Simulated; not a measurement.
Trial structure: C2H6Ge2 (intended: SMILES [GeH3][GeH]1[CH]=[CH]1), positions of Ge1 and C3 exchanged.

```xyz
10

Ge    -1.7471    -0.1393    -0.7339
Ge    -0.3827     0.8624    -0.0791
C      1.7652    -0.1912    -0.1282
C     -1.5508    -0.2874     0.7003
H      1.7171    -1.4086    -1.0864
H      2.1347    -0.6707     1.2987
H      2.8266     0.8220    -0.6275
H     -0.5857     2.2155     0.6492
H     -2.3097    -0.4350    -1.6124
H     -1.8676    -0.7678     1.6193
```
Charge 0, spin multiplicity 1.

Method: PBE0/def2-TZVP, restricted.

After 22 energy evaluations the energy has fallen by 1540.9 kJ/mol and it rearranges, SMILES [H][Ge]1=[CH][Ge@H]1[CH3]. Against the start: Newly counted as bonds: Ge2–C3 (2.39 → 1.95 Å), C3–H5 (1.55 → 1.09 Å), C3–H6 (1.55 → 1.09 Å), C3–H7 (1.55 → 1.09 Å). The end point (C1): minimum.

Final geometry:
```xyz
10

Ge    -1.8604    -0.0784    -1.0467
Ge    -0.0056     0.6438     0.2241
C      1.7945    -0.0801    -0.0053
C     -1.5283    -0.4634     0.6797
H      1.7399    -1.1042    -0.3729
H      2.3105    -0.0706     0.9582
H      2.3626     0.5310    -0.7080
H      0.0704     2.1204     0.6818
H     -3.0066    -0.5164    -1.9750
H     -1.8772    -0.9822     1.5641
```

Another start of this set ends 61.6 kJ/mol lower at this level (bonds 1 C–C, 1 C–Ge, 3 C–H, 1 Ge–Ge, 4 Ge–H; C1). Bonds are judged by distance (1.2 times the sum of covalent radii, 1.32 for bridging hydrogen, 1.5 where pieces are held stiffly; atoms across a flat four-ring of two O, N, S or halogen bridges, and doubly bridged s-block atoms, are not joined).
